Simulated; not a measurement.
Species: Er2+. Configuration: [Kr] 4d10 4f12 5s1.5 5p6 5d0.5 (fractional occupations, a model configuration).

All-electron calculation, Dirac Kohn-Sham, B86b exchange with PBE correlation, spin-unpolarised, spherical densities, finite nucleus; open shells are shared between the two j in proportion to 2j + 1; Fermi nuclear charge, rms radius 5.2516 fm. Program: a radial shooting solver on a logarithmic mesh with Libxc functionals.

Energy parts (eV):
total: -356409.56
kinetic: 393293.12
electron-nucleus: -880701.74
Hartree: 138616.69
exchange-correlation: -7617.63

Orbitals (lengths in bohr, moments of r in powers of bohr; <r^-3> diverges for s and p1/2; r(90%) holds 90 % of the orbital's charge):
orbital     occ.  eigenvalue (eV)       <r^4>  <r^-3>  r(90%)      <r>
1s1/2          2        -57316.07   8.646e-07       -  0.0369  0.02037
2s1/2          2        -9637.297   0.0001338       -   0.134  0.08589
2p1/2          2        -9181.102  0.00008187       -   0.118  0.07146
2p3/2          4        -8264.057   0.0001118   12190   0.128  0.07874
3s1/2          2        -2171.828    0.005075       -   0.330   0.2249
3p1/2          2        -1971.403    0.004554       -   0.323   0.2146
3p3/2          4        -1778.783    0.005742    2659   0.342   0.2283
3d3/2          4        -1435.669    0.004038   452.5   0.314   0.2012
3d5/2          6        -1393.572    0.004337   395.6   0.319   0.2055
4s1/2          2        -441.5455      0.1241       -   0.731   0.5082
4p1/2          2        -361.4106      0.1393       -   0.753   0.5173
4p3/2          4        -318.1224      0.1763   597.9   0.799   0.5487
4d3/2          4        -186.1745      0.2458   87.08   0.869   0.5775
4d5/2          6        -178.3114      0.2655   74.77   0.886   0.5887
5s1/2        1.5         -68.0173       4.590       -    1.80    1.248
5p1/2          2         -46.2558       7.783       -    2.06    1.402
5p3/2          4         -40.7567       10.42   74.44    2.22    1.506
4f5/2    5.14286         -20.0588       2.321   10.98    1.40   0.8005
4f7/2    6.85714         -18.9639       2.622   10.46    1.43   0.8180
6s1/2          0         -15.3972       210.7       -    4.71    3.276
5d3/2        0.2         -14.6135       74.67   4.410    3.65    2.339
5d5/2        0.3         -14.2282       81.97   3.703    3.74    2.397
6p1/2          0         -11.2256       437.0       -    5.66    3.922
6p3/2          0         -10.5639       536.8   9.273    5.95    4.138

The highest occupied level is 5d5/2 at -14.228 eV. The configuration is held as typed, so some empty levels lie below it. The density falls to 0.001 e/bohr^3 at r = 3.52 bohr.

Cost: the calculation behind this took 0.29 s of wall time on one thread (processor not recorded).
